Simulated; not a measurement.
Valence configurations of Am III (all share [Rn]). Calculated with a radial shooting solver on a logarithmic mesh with Libxc functionals: scalar-relativistic Kohn-Sham, BLYP, spin-polarised, spherical densities, finite nucleus; open shells are filled with parallel spins first (spin-orbit coupling, left out, can overturn this in heavy ions); Fermi nuclear charge, rms radius 5.9048 fm. Energies are relative to 5f7; eigenvalues in eV for spin up.

\begin{tabular}{lrrrrrr}
valence & E (eV) & moment (Bohr magnetons) & e(5f) & e(6d) & e(7p) & e(7s) \\ \hline
5f7 & 0.000 & 7 & -17.077 & - & - & - \\
5f6 7s1 & 3.660 & 7 & -22.267 & - & - & -16.898 \\
5f6.5 7s0.5 & 1.400 & 7 & -19.605 & - & - & -16.023 \\
5f5 6d2 & 11.620 & 7 & -24.464 & -16.321 & - & - \\
5f5 7s1 7p1 & 17.221 & 7 & -29.280 & - & -13.126 & -19.346 \\
5f6.5 6d0.5 & 2.044 & 7 & -18.851 & -14.267 & - & - \\
5f6 7p1 & 9.251 & 7 & -23.658 & - & -12.101 & - \\
5f6 6d1 & 4.645 & 7 & -20.681 & -14.960 & - & - \\
5f5 7p2 & 23.459 & 7 & -30.608 & - & -13.781 & - \\
5f6.5 7p0.5 & 4.054 & 7 & -20.310 & - & -11.156 & - \\
\end{tabular}

NIST lists [Rn] 5f7 as the ground configuration; this level of theory agrees among the configurations tried. The energies are those of spherical high-spin densities, not of single terms.

Run times: 10 timed runs behind this needed 0.32 to 0.34 s of wall time each (median 0.34 s), on one thread (processor not recorded).
